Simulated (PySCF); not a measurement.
Constitutional and geometric isomers with formula CH4BN. All species are isolated molecules in the gas phase. One relaxed conformer stands for each flexible species; it need not be the lowest. Strings in code marks are SMILES. All members: neutral, multiplicity 1. Level: ωB97X-D3(BJ)/def2-TZVP // PBE0-D3(BJ)/def2-TZVP (PySCF). Delta-SCF ions had no search for a lower state.  The removal energy is E(N − 1 electrons) − E(N electrons) at the parent's geometry; ε(HOMO) is measured against the vacuum level.

```
species                            −ε(HOMO) (eV)  vertical ionisation energy (Delta-SCF) (eV)
---------------------------------  -------------  -------------------------------------------
`[H]/B=C/N` (B–C–N–H torsion 18°)           7.65                                         7.74
`C=BN`                                      8.37                                     withheld
`[H]/N=C\B` (H–B–C–N torsion 88°)           9.96                                        10.05
`B=NC`                                     10.23                                        10.30
`BN=C`                                     10.39                                        10.35
`CB=N`                                     10.54                                        10.64
```

Task: Fit vertical ionisation energy (Delta-SCF) = a + b·x to the 5 complete rows by least squares, with x = −ε(HOMO) in eV. Give a, b and the rms residual, and predict the withheld value.

Result: Means of the 5 rows: x̄ = 9.754, ȳ = 9.816 eV. Σ(x − x̄)² = 5.7181 and Σ(x − x̄)(y − ȳ) = 5.6338, so b = 0.985 and a = ȳ − b·x̄ = 0.208 eV. The rms residual is 0.049 eV. At x = 8.37 the line gives 8.45 eV. The run for `C=BN` gave 8.39 eV, so the line is off by 0.06 eV, within twice the rms residual.

Codes: PySCF.
